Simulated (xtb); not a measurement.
xtb input:

```bash
xtb mol.xyz --gfn 1 --sp --chrg 0 --uhf 1
```
mol.xyz:
```
2

Zr    -0.00000000    -0.00000000    -0.04472145
H      0.00000000     0.00000000     1.78885793
```

**Question.** Which total energy does the run end on?

**Answer.** -1.67002 Eh (GFN1-xTB).
